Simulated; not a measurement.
Cl+, configuration [Ne] 3s2 3p3.5 4f0.5 (fractional occupations, a model configuration).

Calculated with a radial shooting solver on a logarithmic mesh with Libxc functionals: non-relativistic Kohn-Sham, SCAN, spin-unpolarised, spherical densities, point nucleus; meta-GGA in the generalised Kohn-Sham scheme.

Energy parts (Ry):
part                       energy
total                  -918.55457
kinetic                 917.52205
electron-nucleus      -2165.35937
Hartree                 384.53454
exchange-correlation    -55.25178

Orbitals (lengths in bohr, moments of r in powers of bohr; <r^-3> diverges for s and p1/2; r(max) is where P^2 peaks; r(90%) holds 90 % of the orbital's charge):
1s: occ. 2; eigenvalue (Ry) -203.9087; r(90%) 0.163; r(max) 0.05993; <r> 0.09144
2s: occ. 2; eigenvalue (Ry) -20.22466; r(90%) 0.694; r(max) 0.3629; <r> 0.4443
2p: occ. 6; eigenvalue (Ry) -15.70622; <r^-3> 101.4; r(90%) 0.674; r(max) 0.3026; <r> 0.4064
3s: occ. 2; eigenvalue (Ry) -2.77552; r(90%) 2.21; r(max) 1.266; <r> 1.478
3p: occ. 3.5; eigenvalue (Ry) -1.78808; <r^-3> 8.962; r(90%) 2.53; r(max) 1.372; <r> 1.651
4f: occ. 0.5; eigenvalue (Ry) -0.14003; <r^-3> 0.001483; r(90%) 15.8; r(max) 10.47; <r> 11.19

The highest occupied level is 4f at -1.905 eV. Virial ratio -V/T = 2.00113. The electron density at the nucleus is 3223 e/bohr^3. The density falls to 0.001 e/bohr^3 at r = 3.42 bohr.

The calculation behind this took 0.07 s (wall time) on one thread of Arm Neoverse V2. The host was shared, so the time is rough.
